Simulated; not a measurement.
Reactions of CH$_{6}$O$_{3}$Ti, SMILES `[CH3][Ti]([OH])([OH])[OH]`.

Calculated with an electronic-structure code (gas phase, PBE0-D4/def2-TZVP geometries, no zero-point term in ΔE). CCSD(T)/CBS adds triple-zeta CCSD(T) − MP2 to the extrapolated MP2 energy (def2 sets, frozen cores). This one scheme is used for every species. DFT in def2-TZVPP. Elements past krypton have def2 core potentials. For Br, I, Ti outer-core shells are correlated without core-valence functions, which leaves a few kJ/mol of doubt a bond. Scalar relativity is left out up to krypton. Each species was taken in one conformer, which may not be the lowest.

```
                                                                                                           reaction  CCSD(T)/CBS(def2) (kJ/mol)
                                                `[CH3][Ti]([OH])([OH])[OH]` + I₂ → `[OH][Ti]([OH])([OH])[I]` + `CI`                        -122
                                               `[CH3][Ti]([OH])([OH])[OH]` + H₂S → `[OH][Ti]([OH])([OH])[SH]` + CH₄                        -123
                                               `[CH3][Ti]([OH])([OH])[OH]` + H₂O → `[OH][Ti]([OH])([OH])[OH]` + CH₄                           ?
                                               `[CH3][Ti]([OH])([OH])[OH]` + H–F → `[CH3][Ti]([OH])([OH])[F]` + H₂O                         -49
                            `[CH3][Ti]([OH])([OH])[OH]` + `FC(F)[SiH3]` → `[OH][Ti]([OH])([OH])[F]` + `CC(F)[SiH3]`                        -221
                                               `[CH3][Ti]([OH])([OH])[OH]` + HBr → `[OH][Ti]([OH])([OH])[Br]` + CH₄                        -187
`[CH3][Ti]([OH])([OH])[OH]` + `CC1=CC(C)=[O+][B-](O)(F)O1` → `CC1=CC(C)=[O+][Ti-]([OH])([OH])([OH])[O]1` + `CB(O)F`                           ?
                                                `[CH3][Ti]([OH])([OH])[OH]` + H–F → `[OH][Ti]([OH])([OH])[F]` + CH₄                        -190
                                              `[CH3][Ti]([OH])([OH])[OH]` + NH₃ → `[NH2][Ti]([OH])([OH])[OH]` + CH₄                         -91
                                       `[CH3][Ti]([OH])([OH])[OH]` + `C=NCF` → `[CH3][Ti]([OH])([OH])[F]` + `C=NCO`                           ?
```

**Question.** Fill in the missing values. (Estimate.)

**Answer.** The calculation gave: `[CH3][Ti]([OH])([OH])[OH]` + H₂O → `[OH][Ti]([OH])([OH])[OH]` + CH₄: -143.5 kJ/mol; `[CH3][Ti]([OH])([OH])[OH]` + `CC1=CC(C)=[O+][B-](O)(F)O1` → `CC1=CC(C)=[O+][Ti-]([OH])([OH])([OH])[O]1` + `CB(O)F`: -77.5 kJ/mol; `[CH3][Ti]([OH])([OH])[OH]` + `C=NCF` → `[CH3][Ti]([OH])([OH])[F]` + `C=NCO`: -39.7 kJ/mol.

Largest T1 diagnostic: 0.025, for `[OH][Ti]([OH])([OH])[SH]`.

Wall-clock times of runs on species here (2 to 21 atoms): PBE0-D4/def2-TZVPP single point (23 runs), 0.15 to 6.5 s each on 2 to 8 threads, plus one NVIDIA H100 GPU for 3 of the runs; PBE0-D4/def2-TZVP relaxation (23 runs), 0.6 to 68 s each on 2 to 8 threads, plus one NVIDIA H100 GPU for 3 of the runs; CCSD(T)/def2-TZVPP single point (23 runs), 0.25 s to 7.9 min each on 2 to 8 threads, plus one NVIDIA H100 GPU for 3 of the runs; PBE0-D4/def2-TZVP vibrational analysis (21 runs), 0.8 s to 3.2 min each on 2 to 8 threads, plus one NVIDIA H100 GPU for one of the runs. They ran on various AMD EPYC and Arm Neoverse processors (where recorded). Some hosts and some GPUs were shared, so the times are rough. The program was a development build.
